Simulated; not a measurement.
Start from `C[S][Sn][F]` and change one element to get `C[O][Sn][F]`.

PBE0-D4/def2-TZVP geometries, multiplicity 1. Each molecule was computed in one conformer, which needn't be the lowest.

Elements past krypton have def2 core potentials.

| property | `C[S][Sn][F]` |
| --- | --- |
| size of the dipole moment (B3LYP/def2-TZVPP) / D | 1.21 |
| size of the dipole moment (ωB97M-V/def2-TZVPP) / D | 1.25 |
| LUMO energy (PBE/def2-TZVPP) / eV | -3.04 |
| HOMO energy (B3LYP/def2-TZVPP) / eV | -6.95 |
| ideal-gas entropy at 298 K and 1 bar (rigid rotor, harmonic PBE0-D4/def2-TZVP) / J/(mol·K) | 344 |
| size of the dipole moment (PBE/def2-TZVPP) / D | 0.98 |

Q: What does the change do to each property? (Estimate.)

A: The calculation gave: 
```csv
property,`C[O][Sn][F]`,shift
size of the dipole moment (B3LYP/def2-TZVPP) / D,1.84,0.63
size of the dipole moment (ωB97M-V/def2-TZVPP) / D,1.84,0.59
LUMO energy (PBE/def2-TZVPP) / eV,-2.92,0.12
HOMO energy (B3LYP/def2-TZVPP) / eV,-7.64,-0.69
"ideal-gas entropy at 298 K and 1 bar (rigid rotor, harmonic PBE0-D4/def2-TZVP) / J/(mol·K)",332,-12
size of the dipole moment (PBE/def2-TZVPP) / D,1.62,0.64
```

With PBE0 the HOMO falls by 0.65 eV and the LUMO rises by 0.14 eV, so the gap widens by about 0.79 eV. PBE moves the HOMO by -0.42 eV and ωB97M-V by -0.87 eV. Dipoles are sizes alone; their direction can turn.

B3LYP here is the variant with VWN-RPA as its local correlation; programs differ in this.

Wall-clock times of runs on species here (7 atoms): PBE0-D4/def2-TZVPP single point (2 runs), 2.5 to 3.9 s each; B97M-V/def2-TZVPP single point (2 runs), 7.5 to 13 s each; wB97M-V/def2-TZVPP single point (2 runs), 8.5 to 16 s each; PBE0-D4/def2-TZVP relaxation (2 runs), 26 to 37 s each; PBE0-D4/def2-TZVP vibrational analysis (2 runs), 2.2 to 2.3 min each. They ran on 2 threads of AMD EPYC 7R13 (where recorded). Some hosts were shared, and the program was a development build.
